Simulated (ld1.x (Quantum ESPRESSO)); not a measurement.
Transferability test, PAW potential for mendelevium (Md)

- Element: Md
- Generator: ld1.x (Quantum ESPRESSO) 7.5
- Type: PAW
- Functional: PBE
- Relativity: scalar-relativistic
- Frozen core: [Xe] 4f14 5d10
- Valence charge: 23
- Reference configuration: 5f13 6s2 6p6 6d0 7s1 7p1
- Partial waves: 6s (bound): rcut 1.55, rcutus 1.90 bohr; 7s (bound): rcut 1.55, rcutus 1.90 bohr; 6p (bound): rcut 2.20, rcutus 2.55 bohr; 7p (bound): rcut 2.20, rcutus 2.55 bohr; 6d (bound, empty): rcut 4.05, rcutus 4.55 bohr; 6d channel at 1.95 Ry: rcut 4.05, rcutus 4.55 bohr; 5f (bound): rcut 1.30, rcutus 1.50 bohr; 5f channel at -0.2 Ry: rcut 1.30, rcutus 1.50 bohr
- Local potential: all-electron potential smoothed inside 3.50 bohr (lloc = -2)
- Core correction: Bessel-smoothed model core inside 0.85 bohr
- Augmentation charge: BESSEL, radius 1.20 bohr

Energies are relative to the spin-unpolarised reference configuration 5f13 6s2 6p6 6d0 7s1 7p1; without spin polarisation the order of configurations can differ from experiment. Not all tests gave a result: test run stopped at test 4 of 7 (negative rho).

| valence configuration | charge | ΔE all-electron (eV) | error AE − PS (meV) |
| --- | --- | --- | --- |
| 5f13 6s2 6p6 6d0 7s2 7p0 | 0 | -3.463 | +5.5 |
| 5f13 6s2 6p6 6d0 7s1 7p0 | +1 | 3.345 | +0.2 |
| 5f13 6s2 6p6 6d0 7s0 7p0 | +2 | 16.130 | -9.6 |

Levels in the configuration 5f13 6s2 6p6 6d0 7s2 7p0:

| level | all-electron (eV) | pseudo (eV) |
| --- | --- | --- |
| 5f | -5.386 | -5.442 |
| 6s | -62.012 | -62.022 |
| 6p | -25.256 | -25.271 |
| 7s | -4.086 | -4.085 |

Run time: the calculation behind this took 2.5 s (wall time) on one thread (processor not recorded).
